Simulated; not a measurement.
Species: the seaborgium ion Sg+. Configuration: [Rn] 5f14 6d3 7s1 7f1 (not the ground configuration). All-electron calculation, scalar-relativistic Kohn-Sham, LDA (Slater exchange, Perdew-Wang correlation), spin-polarised, spherical densities, finite nucleus; open shells are filled with parallel spins first (spin-orbit coupling, left out, can overturn this in heavy ions); Fermi nuclear charge, rms radius 5.97 fm (estimated from 0.836 A^(1/3) + 0.57 fm). Program: a radial shooting solver on a logarithmic mesh with Libxc functionals.

Unscreened Slater integrals over Kohn-Sham orbitals (hartree). They are taken over the spin-up orbitals.

integral,value
"F0(7f,7f)",0.068431
"F2(7f,7f)",0.034023
"F4(7f,7f)",0.023561
"F6(7f,7f)",0.018078
"F0(7f,6d)",0.10241
"F2(7f,6d)",0.016680
"F4(7f,6d)",0.0079941
"G1(7f,6d)",0.011556
"G3(7f,6d)",0.0070999
"G5(7f,6d)",0.0050153
"F0(7f,7s)",0.10111
"G3(7f,7s)",0.012398
"F0(7f,5f)",0.10411
"F2(7f,5f)",0.0047093
"F4(7f,5f)",0.0013087
"F6(7f,5f)",0.00071653
"G0(7f,5f)",0.00078903
"G2(7f,5f)",0.00085281
"G4(7f,5f)",0.00065924
"G6(7f,5f)",0.00051559
"F0(6d,6d)",0.43866
"F2(6d,6d)",0.23311
"F4(6d,6d)",0.15512
"F0(6d,7s)",0.37503
"G2(6d,7s)",0.14397
"F0(6d,5f)",0.55018
"F2(6d,5f)",0.15978
"F4(6d,5f)",0.079386
"G1(6d,5f)",0.065431
"G3(6d,5f)",0.054142
"G5(6d,5f)",0.042291
"F0(7s,7s)",0.34045
"F0(7s,5f)",0.43104
"G3(7s,5f)",0.021518
"F0(5f,5f)",1.0491
"F2(5f,5f)",0.52723
"F4(5f,5f)",0.34785
"F6(5f,5f)",0.25696

Derived for the open shells (J is the average intra-shell exchange parameter used in DFT+U). 6d: Racah B = F2/49 - 5 F4/441 = 0.002999 hartree, C = 35 F4/441 = 0.01231 hartree, C/B = 4.11, F4/F2 = 0.665, J = (F2 + F4)/14 = 0.02773 hartree. 7f: F4/F2 = 0.692, F6/F2 = 0.531, J = (286 F2 + 195 F4 + 250 F6)/6435 = 0.002928 hartree.

The run behind this took 0.44 s (wall time) on one thread (processor not recorded).
